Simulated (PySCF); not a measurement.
# Finite-field polarisability of Fe²⁺ (iron, charge +2)

[Ar] 3d6, high-spin 5D determinant. All numbers are calculated (PySCF 2.14, scalar relativity by spin-free X2C-1e, in ANO-RCC-VTZP). Frozen: [Ar]. Energy changes in a uniform field (μhartree):

| axis | F (au) | HF | MP2 | CCSD | CCSD(T) |
| --- | --- | --- | --- | --- | --- |
| x | 0.008 | -101.028 | -110.165 | -110.070 | -111.099 |
| x | 0.016 | -404.237 | -440.832 | -440.456 | -444.582 |
| z | 0.0088 | -101.021 | -107.010 | -106.851 | -107.386 |
| z | 0.0176 | -404.233 | -428.231 | -427.605 | -429.750 |

By symmetry the remaining axis equals x.

Task: Derive α along x at CCSD(T) from the two fields.

Result: With ΔE = −αF²/2 − γF⁴/24, α = −(16 ΔE(F) − ΔE(2F))/(6F²) = 3.471 bohr³.

Task: And the mean polarisability at each level?

Result: The components xx, yy, zz at CCSD(T) are 3.471, 3.471, 2.773, the third axis being equal by symmetry to one of the two computed. Means: HF 2.974, MP2 3.216, CCSD 3.213, CCSD(T) 3.239 bohr³.

The basis has no added diffuse functions, which lowers α.
